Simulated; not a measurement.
Mulliken charges of CH6AlFSi (`F[SiH2][CH2][AlH2]`) from r2SCAN/def2-TZVPP (PBE0-D4/def2-TZVP geometry).

| atom | x (Å) | y (Å) | z (Å) | charge (e) |
| --- | --- | --- | --- | --- |
| F1 | -2.002 | -1.318 | -1.438 | -0.329 |
| Si2 | -1.166 | -0.087 | -0.840 | 0.544 |
| C3 | 0.254 | -0.674 | 0.174 | -0.403 |
| Al4 | 1.382 | 0.700 | 0.986 | 0.520 |
| H5 | -0.699 | 0.718 | -1.999 | -0.098 |
| H6 | -2.111 | 0.718 | -0.024 | -0.098 |
| H7 | -0.146 | -1.302 | 0.980 | 0.093 |
| H8 | 0.891 | -1.294 | -0.469 | 0.092 |
| H9 | 1.051 | 1.225 | 2.445 | -0.160 |
| H10 | 2.631 | 1.263 | 0.188 | -0.161 |

Task: By hand: the dipole of these point charges (1 e Å = 4.8032 D).

Result: Σ q r = (0.393, 0.242, 0.284) e Å, of length 0.542 e Å = 2.60 D.

Task: How does the dipole of the full density compare? (Estimate.)

Result: the program gave: (0.236, -0.004, 0.168) e Å, 1.39 D; the point charges give 1.87 times that, at 27° from its direction.

Point charges leave out the atoms' own dipoles, such as those of lone pairs, and Mulliken's split depends on the basis, so the two needn't agree.

Wall-clock times of runs on this molecule (10 atoms): PBE0-D4/def2-TZVPP single point, 4.3 s; PBE0-D4/def2-TZVP relaxation, 46 s; PBE0-D4/def2-TZVP vibrational analysis, 2.9 min. They ran on 2 threads of Arm Neoverse V1. The hosts were shared, so the times are rough. The program was a development build.
